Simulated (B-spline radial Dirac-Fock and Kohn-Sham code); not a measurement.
**X-ray scattering factor of Os⁵⁰⁺**

System: Os⁵⁰⁺ in the configuration [Ar] 3d8.

Input of the calculation (task.json; shells as n, l, electrons):

```json
{"items": [{
  "Z": 76,
  "q": 50,
  "cfg": [[1, 0, 2], [2, 0, 2], [2, 1, 6], [3, 0, 2], [3, 1, 6], [3, 2, 8]],
  "A": 192,
  "rrms": 5.4126,
  "do": ["scatter"],
  "s": [0.0, 0.05, 0.06, 0.08, 0.09, 0.12, 0.14, 0.18, 0.22, 0.27, 0.34, 0.42, 0.52, 0.65, 0.8, 0.99, 1.23, 1.52, 1.88, 2.34, 2.89, 3.58, 4.44],
  "pz": [0, 0.1, 0.2, 0.3, 0.4, 0.5, 0.6, 0.8, 1.0, 1.2, 1.4, 1.6, 1.8, 2.0, 2.5, 3.0, 4.0, 5.0, 7.0, 10.0, 15.0, 20.0, 30.0, 40.0, 60.0, 100.0],
  "hv_scatter": [2000, 5000, 8047.8, 30000, 50000, 100000, 500000, 1000000]
}]}
```

Command: `python xray_run.py task.json out`

Level of theory: Dirac-Fock orbitals of the configuration average with a finite nucleus; a B-spline atomic structure program. f₀ is the Fourier transform of the spherical electron density, S the Waller-Hartree incoherent function, and s = sin θ/λ.

| s (Å⁻¹) | f₀ | S |
| --- | --- | --- |
| 0 | 26.000 | 0.000 |
| 0.05 | 25.988 | 0.010 |
| 0.06 | 25.983 | 0.014 |
| 0.08 | 25.970 | 0.026 |
| 0.09 | 25.962 | 0.032 |
| 0.12 | 25.933 | 0.058 |
| 0.14 | 25.909 | 0.078 |
| 0.18 | 25.850 | 0.129 |
| 0.22 | 25.776 | 0.193 |
| 0.27 | 25.664 | 0.289 |
| 0.34 | 25.470 | 0.455 |
| 0.42 | 25.198 | 0.689 |
| 0.52 | 24.784 | 1.040 |
| 0.65 | 24.135 | 1.589 |
| 0.8 | 23.247 | 2.331 |
| 0.99 | 21.948 | 3.399 |
| 1.23 | 20.114 | 4.878 |
| 1.52 | 17.768 | 6.730 |
| 1.88 | 14.916 | 8.945 |
| 2.34 | 11.741 | 11.442 |
| 2.89 | 8.926 | 13.860 |
| 3.58 | 6.785 | 16.172 |
| 4.44 | 5.428 | 18.306 |

f₀ starts at the number of electrons, 26, and has fallen to half at s ≈ 2.16 Å⁻¹. The sum of ⟨r²⟩ over the electrons is 0.6304 bohr².
